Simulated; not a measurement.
Th I, 90 electrons, occupied as [Rn] 6d2 7s2. Calculated with a radial shooting solver on a logarithmic mesh with Libxc functionals: Dirac Kohn-Sham, PBE, spin-unpolarised, spherical densities, point nucleus; open shells fill j = l - 1/2 first.

Normalised radial functions P(r) = r R(r) (large component), r in bohr:

| r | 6p3/2 | 7s1/2 |
|---|---|---|
| 0.001771 | 0.0031 | 0.0297 |
| 0.002095 | 0.0042 | 0.0324 |
| 0.002458 | 0.0056 | 0.0350 |
| 0.002908 | 0.0075 | 0.0376 |
| 0.003413 | 0.0099 | 0.0398 |
| 0.004037 | 0.0133 | 0.0416 |
| 0.004738 | 0.0174 | 0.0428 |
| 0.005604 | 0.0229 | 0.0430 |
| 0.00663 | 0.0299 | 0.0419 |
| 0.00778 | 0.0384 | 0.0392 |
| 0.009203 | 0.0492 | 0.0343 |
| 0.0108 | 0.0617 | 0.0274 |
| 0.01278 | 0.0769 | 0.0174 |
| 0.01499 | 0.0932 | 0.0055 |
| 0.01774 | 0.1115 | -0.0094 |
| 0.02098 | 0.1295 | -0.0257 |
| 0.02462 | 0.1441 | -0.0412 |
| 0.02912 | 0.1537 | -0.0551 |
| 0.03418 | 0.1534 | -0.0634 |
| 0.04043 | 0.1387 | -0.0638 |
| 0.04744 | 0.1073 | -0.0537 |
| 0.05612 | 0.0543 | -0.0308 |
| 0.06639 | -0.0167 | 0.0030 |
| 0.07791 | -0.0929 | 0.0400 |
| 0.09216 | -0.1659 | 0.0741 |
| 0.1082 | -0.2086 | 0.0909 |
| 0.1279 | -0.2032 | 0.0810 |
| 0.1501 | -0.1380 | 0.0419 |
| 0.1776 | -0.0121 | -0.0223 |
| 0.2101 | 0.1405 | -0.0882 |
| 0.2465 | 0.2600 | -0.1249 |
| 0.2916 | 0.3010 | -0.1119 |
| 0.3422 | 0.2259 | -0.0459 |
| 0.4049 | 0.0365 | 0.0575 |
| 0.4751 | -0.1925 | 0.1469 |
| 0.562 | -0.3902 | 0.1836 |
| 0.6648 | -0.4522 | 0.1335 |
| 0.7802 | -0.3403 | 0.0140 |
| 0.9229 | -0.0652 | -0.1398 |
| 1.083 | 0.2703 | -0.2526 |
| 1.281 | 0.5944 | -0.2817 |
| 1.503 | 0.7949 | -0.2046 |
| 1.779 | 0.8511 | -0.0317 |
| 2.104 | 0.7636 | 0.1854 |
| 2.469 | 0.5983 | 0.3776 |
| 2.921 | 0.4038 | 0.5185 |
| 3.427 | 0.2441 | 0.5740 |
| 4.054 | 0.1247 | 0.5499 |
| 4.758 | 0.0565 | 0.4655 |
| 5.628 | 0.0204 | 0.3437 |
| 6.658 | 0.0060 | 0.2231 |
| 7.813 | 0.0015 | 0.1305 |
| 9.242 | 0.0003 | 0.0639 |
| 10.85 | 0.0000 | 0.0274 |
| 12.83 | 0.0000 | 0.0093 |
| 15.06 | 0.0000 | 0.0027 |
| 17.81 | 0.0000 | 0.0006 |

6p3/2: eigenvalue -21.086 eV, 4 radial nodes at r = 0.0640, 0.180, 0.416, 0.953 bohr, <r> = 1.95 bohr, 90 % of the charge inside 2.81 bohr. 7s1/2: eigenvalue -4.332 eV, 6 radial nodes at r = 0.0160, 0.0655, 0.168, 0.370, 0.792, 1.82 bohr, <r> = 4.09 bohr, 90 % of the charge inside 5.96 bohr.

Time and hardware: the calculation behind this took 0.3 s of wall time on one thread (processor not recorded).
